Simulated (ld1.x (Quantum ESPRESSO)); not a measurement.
Transferability test, RRKJ potential for Tl

ld1.x (Quantum ESPRESSO) 7.5 input, shortened:

```
&input
   title='Tl', zed=81., rel=1, dft='PZ', iswitch=3,
   config='[Xe] 4f14 5d10 6s1.5 6p1.5'
 /
 &inputp
   pseudotype=2, tm=.false., lloc=0,
   nlcc=.true., rcore=1.85
 /
2
6P  2  1   1.50   0.00  2.15  2.15  0.0
6S  1  0   1.50   0.00  2.20  2.20  0.0
 &test
   configts(1)='6s1.5 6p1.5'
 /
```

Energies are relative to the spin-unpolarised reference configuration 6s1.5 6p1.5; without spin polarisation the order of configurations can differ from experiment. Spin-polarised rows fill each open shell by Hund’s rule, majority spin first.

```tsv
valence configuration	charge	ΔE all-electron (eV)	error AE − PS (meV)
6s2 6p1	0	-3.685	-9.8
6s2 6p0	+1	1.725	-11
6s1 6p0	+2	22.924	-270
6s2 6p1.3	-0.3	-4.236	-14
6s1 6p1	+1	10.103	-62
6s1 6p2	0	3.799	-11
6s0 6p3	0	11.712	-90
6s1.5 6p1.5 (spin-polarised)	0	-0.438	-4.3
6s2 6p1 (spin-polarised)	0	-3.798	-11
```

Levels in the configuration 6s2 6p1 (spin-polarised):

```
  level  all-electron (eV)  pseudo (eV)
  6s up             -9.975       -9.917
  6p up             -2.764       -2.747
6s down             -9.605       -9.549
```

The run behind this took 2.6 s on one thread (processor not recorded).
